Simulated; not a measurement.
The multiplicity was assumed; other spin states weren't computed. def2 core potentials replace the inner electrons of Ru.

B3LYP has the VWN-RPA correlation part, as in Gaussian. 

# RuB9- wheel (charge -1, multiplicity 1)

Method: B3LYP-D3(BJ)/def2-SVPD // PBE-D3(BJ)/def2-SVP.

HOMO: -2.41 eV
total energy: -318.3874 Ha

Bonds (Å): Ru1–B2 2.261, Ru1–B3 2.250, Ru1–B4 2.261, Ru1–B5 2.253, Ru1–B6 2.260, Ru1–B7 2.257, Ru1–B8 2.256, Ru1–B9 2.260, Ru1–B10 2.252, B2–B3 1.559, B2–B10 1.561, B3–B4 1.559, B4–B5 1.561, B5–B6 1.557, B6–B7 1.562, B7–B8 1.556, B8–B9 1.562, B9–B10 1.557. Bond angles (°): B2–Ru1–B3 40.4, B2–Ru1–B4 80.1, B2–Ru1–B5 119.8, B2–Ru1–B6 160.1, B2–Ru1–B7 159.3, B2–Ru1–B8 119.4, B2–Ru1–B9 80.2, B2–Ru1–B10 40.5, B3–Ru1–B4 40.4, B3–Ru1–B5 80.9, B3–Ru1–B6 120.4, B3–Ru1–B7 156.1, B3–Ru1–B8 155.9, B3–Ru1–B9 120.3, B3–Ru1–B10 80.9, B4–Ru1–B5 40.5, B4–Ru1–B6 80.2, B4–Ru1–B7 119.3, B4–Ru1–B8 159.0, B4–Ru1–B9 160.2, B4–Ru1–B10 119.9, B5–Ru1–B6 40.4, B5–Ru1–B7 80.7, B5–Ru1–B8 120.8, B5–Ru1–B9 157.6, B5–Ru1–B10 155.4, B6–Ru1–B7 40.5, B6–Ru1–B8 80.5, B6–Ru1–B9 119.2, B6–Ru1–B10 157.3, B7–Ru1–B8 40.3, B7–Ru1–B9 80.4, B7–Ru1–B10 120.8, B8–Ru1–B9 40.5, B8–Ru1–B10 80.7, B9–Ru1–B10 40.4, Ru1–B2–B3 69.4, Ru1–B2–B10 69.5, B3–B2–B10 138.8, Ru1–B3–B2 70.2, Ru1–B3–B4 70.2, B2–B3–B4 138.0, Ru1–B4–B3 69.4, Ru1–B4–B5 69.5, B3–B4–B5 138.8, Ru1–B5–B4 70.0, Ru1–B5–B6 70.1, B4–B5–B6 138.2, Ru1–B6–B5 69.6, Ru1–B6–B7 69.7, B5–B6–B7 138.8, Ru1–B7–B6 69.9, Ru1–B7–B8 69.8, B6–B7–B8 138.6, Ru1–B8–B7 69.9, Ru1–B8–B9 69.9, B7–B8–B9 138.5, Ru1–B9–B8 69.6, Ru1–B9–B10 69.5, B8–B9–B10 138.8, Ru1–B10–B2 70.1, Ru1–B10–B9 70.1, B2–B10–B9 138.2.
Charge -1, spin multiplicity 1.
